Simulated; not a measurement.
**A basis-limit estimate, worked out**

An elementary step of CH11NOSi, closed shell (CH₆Si ([CH3][SiH3]) + H₂O + NH₃ → CH₆OSi ([CH3][SiH2][OH]) + NH₃ + H₂; bonds formed: Si1–O7, H2–H8, H6–N9; bonds broken: Si1–H2, H6–O7, H8–N9). “Start” is the structure reached by relaxing down from the saddle towards the reactants; PBE0-D4/def2-TZVP structures. The saddle:

```xyz
15
angstrom
Si 0.1616 0.0335 -1.0787
H 0.4600 -0.9410 0.2070
H 0.0147 -1.1766 -1.9584
H -0.4100 1.0527 -2.0999
C 1.9096 0.7441 -0.9910
H -1.4587 -0.0819 1.1233
O -1.1869 0.5929 -0.0217
H -0.3610 -1.2012 1.4288
N -1.2362 -0.8731 1.9273
H 1.9266 1.5541 -0.2533
H 2.6398 -0.0046 -0.6746
H 2.2095 1.1723 -1.9509
H -1.7224 1.2361 -0.4958
H -1.9245 -1.6130 1.9961
H -1.0221 -0.4942 2.8418
```

Computed with an electronic-structure code (basis: def2-TZVPP and def2-QZVPP); correlated methods freeze the cores.

Energies in eV:

| quantity | saddle | start |
| --- | --- | --- |
| Hartree–Fock, triple zeta (X = 3) | -12586.34584 | -12588.32269 |
| Hartree–Fock, quadruple zeta (X = 4) | -12586.83134 | -12588.80862 |
| MP2 correlation, X = 3 | -23.06926 | -22.40042 |
| MP2 correlation, X = 4 | -24.68438 | -24.00686 |
| CCSD(T) correlation, X = 3 | -25.27920 | -24.68108 |

Task: Work out the barrier at the basis limit: extrapolate Hartree–Fock as E(X) = E∞ + A exp(−7.88 √X) and the MP2 correlation as E(X) = E∞ + B X^−2.97 (the exponents that Neese and Valeev fitted for def2-TZVPP and QZVPP), then add CCSD(T) − MP2 in triple zeta.

Result: Each step is linear, so take the differences first (saddle − start): Hartree–Fock 1.97685 (X = 3) and 1.97728 (X = 4); MP2 correlation -0.66884 and -0.67752; CCSD(T) correlation -0.59812.
Two points give E∞ = E(4) + w [E(4) − E(3)], with w = 1/(exp(7.88 (2 − √3)) − 1) = 0.1377 for Hartree–Fock and w = 1/((4/3)^2.97 − 1) = 0.7407 for the correlation.
Hartree–Fock: 1.97728 + 0.1377 × 0.00043 = 1.9773 eV.
MP2 correlation: -0.67752 + 0.7407 × (-0.00868) = -0.6839 eV.
CCSD(T) − MP2: -0.59812 − (-0.66884) = 0.0707 eV.
Sum: 1.9773 + (-0.6839) + 0.0707 = 1.3641 eV, or 31.46 kcal/mol. Plain CCSD(T) in triple zeta gives 1.3787 eV, so the larger basis shifts the result by -0.0146 eV.

T1 diagnostic: at most 0.011.

Labels in which every atom is bracketed show which atoms are joined, not bond orders.

For scale, one of the runs: CCSD(T)/def2-TZVPP, 289 basis functions, launched by `dft run in.yaml --threads 8 --pin off --events-out ev --progress --plain --max-ram 19148MiB`. Time: 2.4 min of wall clock on 8 CPU threads of an Arm Neoverse V1; the host was shared. Peak host memory: 9.1 GiB.
